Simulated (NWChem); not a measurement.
|  | SMILES | formula | geometry optimised at |
|---|---|---|---|
| A | FB(F)OC=C | C2H3BF2O | B3LYP/6-31G* (spherical d) |
| B | FCB(C=O)F | C2H3BF2O | B3LYP/6-31G* (spherical d) |
| C | C=C([SiH3])[SiH3] | C2H8Si2 | B3LYP/6-31G* (spherical d) |
| D | O=CCB(F)F | C2H3BF2O | B3LYP/6-31G* (spherical d) |

Task: Rank by dipole moment, lowest first, as NWChem gives it at Hartree-Fock/def2-TZVP. Flexible species stand in one conformer each, which need not be the lowest.

Result: C (1.00 D), A (1.91 D), B (3.03 D), D (4.14 D)
